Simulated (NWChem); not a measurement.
```csv
,SMILES,formula,geometry optimised at
A,[F][Sb]([F])[Br],SbBrF2,PBE0/def2-SVP
B,C=C[SiH](C)F,C3H7FSi,PBE-D3(BJ)/def2-SVP
C,FB1OC=CO1,C2H2BFO2,PBE0/def2-SVP
D,[F][BiH][F],BiHF2,PBE0/def2-SVP
```

Task: Rank by dipole moment, lowest first, as NWChem gives it at BLYP/def2-SVP; def2 core potentials past Kr. Flexible species stand in one conformer each, which need not be the lowest.

Result: B (1.67 D), C (2.19 D), A (3.14 D), D (4.02 D)
